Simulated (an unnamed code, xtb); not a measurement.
C4H6O3Se: 5 structures ranked

5 gas-phase structures of C4H6O3Se, from a drawn sample of its isomers (lower ones may exist). Each was relaxed with GFN2-xTB; where two conformers were screened, the lower at r2SCAN-D4/def2-SVP is listed:

A. `CO[C@@H]1[Se]COC1=O`, a singlet
B. `O=COCC(=O)C[SeH]`, a singlet
C. `CC(=O)OC(=O)C[SeH]`, a singlet
D. `O=C1OCC[Se]CO1`, a singlet
E. `O=CO[C@@H]1OCC[Se]1`, a singlet

Question: Make a reasoned guess at their ranking by r2SCAN-D4/def2-SVP single-point energy.

Answer: Calculated order at r2SCAN-D4/def2-SVP: C (0.0), E (54.6), B (61.4), D (63.7), A (88.4) kJ/mol. Less than 1 kcal/mol parts B and D, so the order within that pair means little.

Energies above the lowest of each column, in kJ/mol; the last columns are at B3LYP-D3(BJ)/def2-SVP geometries and were run for some of them only (a dash: not run or not comparable):

| structure | GFN2-xTB | HF/STO-3G | r2SCAN-D4/def2-SVP | B3LYP-D3(BJ)/def2-SVP | CCSD(T)/def2-SVP + ΔMP2/def2-TZVPP |
| --- | --- | --- | --- | --- | --- |
| C | 8.6 | 58.0 | 0.0 | 0.0 | 0.0 |
| E | 2.1 | 0.0 | 54.6 | 64.5 | 46.6 |
| B | 78.0 | 143.7 | 61.4 | 59.7 | 55.4 |
| D | 0.0 | 18.9 | 63.7 | 64.8 | – |
| A | 29.1 | 17.2 | 88.4 | – | – |

CCSD(T)/def2-SVP + ΔMP2/def2-TZVPP puts C lowest of those it was run on; GFN2-xTB picks D, HF/STO-3G picks E. Flexible structures stand in one conformer each, not always the lowest. Frequencies (GFN2-xTB) were run for B, C, E alone. The ΔMP2 step shifts differences by up to 30.4 kJ/mol, which makes them less sure. ΔMP2 is the change of the MP2 energy from the smaller to the larger basis.

Over these structures GFN2-xTB departs from r2SCAN-D4/def2-SVP by 34.1 kJ/mol on average once a common shift is removed. The r2SCAN-D4/def2-SVP energy: about 3.6 s on a shared host (unnamed code).

Hardware used for the timed runs behind this: 4 threads of Arm Neoverse V1. The machines were shared, and the unnamed code was a development build.
